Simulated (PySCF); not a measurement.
Computed properties of C3H9Si, SMILES C[Si](C)C

C3H9Si, SMILES C[Si](C)C (connectivity only; charge and spin as stated), charge +1, multiplicity 1. Coordinates come from a ωB97X-D3(BJ)/def2-SVP optimisation. The multiplicity is an assumed one; no other spin state was optimised. The isomer is the one that the SMILES or the coordinates give; other isomers of the formula were not compared. One conformer was computed; it need not be the lowest. All values are computed for the isolated molecule unless a solvent is named; none is compared with measurement here.

**Structure.** All 33 harmonic modes at ωB97X-D3(BJ)/def2-SVP (PySCF) are real, so it is a minimum. With heavy atoms numbered as in [CH3:1][Si:2]([CH3:3])[CH3:4], the shortest bond between them is C1–Si2 at 1.830 Å and the longest Si2–C3 at 1.830 Å.

**Vibrations.** The strongest infrared lines (harmonic, unscaled; the two partners of the near-degenerate pair at 909 cm⁻¹ are listed separately) lie at 909 cm⁻¹ (140 km/mol, H 44 %, Si 31 %, C 25 %), 909 cm⁻¹ (140 km/mol, H 44 %, Si 31 %, C 25 %), 827 cm⁻¹ (85 km/mol, H 62 %, C 24 %, Si 14 %). The softest mode is at 27 cm⁻¹ and the zero-point energy is 68.7 kcal/mol.

**Electronic structure.** B3LYP/def2-TZVP (PySCF) places the frontier levels at -14.44 and -7.62 eV, a gap of 6.82 eV and a mean polarisability of 55.9 bohr³. PBE/def2-TZVP (PySCF) at the same geometry gives -13.32 and -8.27 eV, so its gap is 1.77 eV narrower. An orbital gap is neither the optical nor the fundamental gap.

**Excitations.** TDA-PBE0/def2-SVPD (PySCF) has S1 at 5.63 eV (220 nm, f = 0.000, dark); the most intense of the 10 singlets computed lies at 8.88 eV (f = 0.20). T1 (TDA) is at 5.15 eV, 0.48 eV under S1. TDA-PBE/def2-SVPD (PySCF) puts S1 at 5.19 eV. No vertical singlet excitation falls in the visible range (under 3.1 eV).

**NMR.** GIAO shifts at PBE0/pcSseg-1 (PySCF) (non-relativistic, atoms alike by connectivity averaged): ¹³C at 16.8 ppm against TMS; ¹H at 2.5 ppm against TMS; ²⁹Si at 407.5 ppm against TMS.

**Solvation.** SMD-ωB97X/6-31G* (PySCF) gives -55.3 kcal/mol in water, -29.0 kcal/mol in n-hexane, -53.4 kcal/mol in 1-octanol (1 M in both phases, gas-phase geometry); of these solvents water holds the molecule best.
